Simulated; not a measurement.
Kinetic energies: the exact non-interacting value of the Kohn-Sham orbitals and orbital-free approximations, as 100 (|E| - |E exact|)/|E exact|, negative where the magnitude is too small. Species: Se4+ [Ar] 3d10 4s2; Bk4+ [Rn] 5f7; Gd3+ [Xe] 4f7. Calculated with a radial shooting solver on a logarithmic mesh with Libxc functionals: non-relativistic Kohn-Sham, r2SCAN, spin-polarised, spherical densities, point nucleus; meta-GGA in the generalised Kohn-Sham scheme. Every spin shell is full or empty, so the densities are truly spherical. Functionals are evaluated on that one density, not self-consistently.

| functional | Se4+ | Bk4+ | Gd3+ |
|---|---|---|---|
| exact (hartree) | 2396.30 | 29096.6 | 10819.6 |
| Thomas-Fermi | -6.01 | -4.32 | -4.98 |
| von Weizsacker | -52.57 | -66.80 | -61.68 |
| TF + vW | +41.42 | +28.88 | +33.34 |
| LC94 | +0.01 | +0.05 | 0.00 |
| APBEK | +0.10 | +0.07 | +0.04 |
| revAPBEK | +0.32 | +0.19 | +0.20 |
| Perdew 92 | -0.73 | -0.62 | -0.72 |
| Thakkar | -0.48 | -0.81 | -0.72 |
| Pearson | -1.12 | -0.76 | -0.91 |
| PG1 | +17.72 | +11.55 | +13.60 |
| DePristo-Kress | -0.09 | -0.18 | -0.19 |
| Ernzerhof | -0.38 | -0.44 | -0.48 |

Time and hardware: 3 timed runs behind this took 0.32 to 0.5 s of wall time each, on one thread (processor not recorded).
